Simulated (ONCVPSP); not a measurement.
Sb (Z = 51): ONCV pseudisation with LDA (Perdew-Wang 92), scalar-relativistic reference atom.

ONCVPSP 4.0.1 was run on this input:

```
# ATOM AND REFERENCE CONFIGURATION
# atsym  z   nc   nv     iexc    psfile
  Sb 51.00    9    2  -001012      upf
#
#   n    l    f
    1    0    2.00
    2    0    2.00
    2    1    6.00
    3    0    2.00
    3    1    6.00
    3    2   10.00
    4    0    2.00
    4    1    6.00
    4    2   10.00
    5    0    2.00
    5    1    3.00
#
# PSEUDOPOTENTIAL AND OPTIMIZATION
# lmax
    1
#
#   l,   rc,      ep,       ncon, nbas, qcut
    0    1.55    0.00    4    8    4.40
    1    2.55    0.00    4    7    3.40
#
# LOCAL POTENTIAL
# lloc, lpopt,  rc(5),   dvloc0
    4    5    1.30    0.00
#
# VANDERBILT-KLEINMAN-BYLANDER PROJECTORs
# l, nproj, debl
    0    2    3.80
    1    2    1.40
#
# MODEL CORE CHARGE
# icmod, fcfact, rcfact
    0    0.00    0.00
#
# LOG DERIVATIVE ANALYSIS
# epsh1, epsh2, depsh
   -2.00    5.00    0.02
#
# OUTPUT GRID
# rlmax, drl
    6.00    0.01
#
# TEST CONFIGURATIONS
# ncnf
    4
# nvcnf
#   n    l    f
    2
    5    0    2.00
    5    1    2.00
#
    2
    5    0    2.00
    5    1    1.00
#
    2
    5    0    2.00
    5    1    0.00
#
    2
    5    0    1.00
    5    1    4.00
#
```

Command:

```bash
oncvpsp.x < Sb.dat > Sb.out
```

Output (shortened: citation, most of the input echo, consistency checks and plot data are left out):

```
ONCVPSP  (Optimized Norm-Conservinng Vanderbilt PSeudopotential)
scalar-relativistic version 4.0.1

#   n    l    f        energy (Ha)
    1    0    2.00    -1.1124318E+03
    2    0    2.00    -1.6931371E+02
    2    1    6.00    -1.5209100E+02
    3    0    2.00    -3.3174951E+01
    3    1    6.00    -2.7560328E+01
    3    2   10.00    -1.8966996E+01
    4    0    2.00    -5.4571086E+00
    4    1    6.00    -3.7339552E+00
    4    2   10.00    -1.2332450E+00
    5    0    2.00    -4.8087633E-01
    5    1    3.00    -1.8347678E-01

Reference configufation results
  iterations    25
  all-electron total energy (Ha)   -6.47596762D+03

Begin loop to  construct optimized pseudo wave functions
and semi-local pseudopoentials for all angular momenta

   Wellstate for l =  0  n =  7
     eigenvalue =   3.3191
     asymptotic potential =   3.8191
     half-point radius =  3.1324

Calculating optimized projector #   1

 for l=   0

    Fraction of norm inside rc  0.182111
    Optimizing pswf for qcut=   4.41 a_B^-1,  ecut=   9.72 Ha

optimize: ERROR ps0norm > uunorm, code will stop
```

The run stopped because the continuity conditions at rc already need more norm inside rc than the all-electron wave has, so norm conservation cannot be met.

The run took about 0.33 s on one core of a shared server CPU.
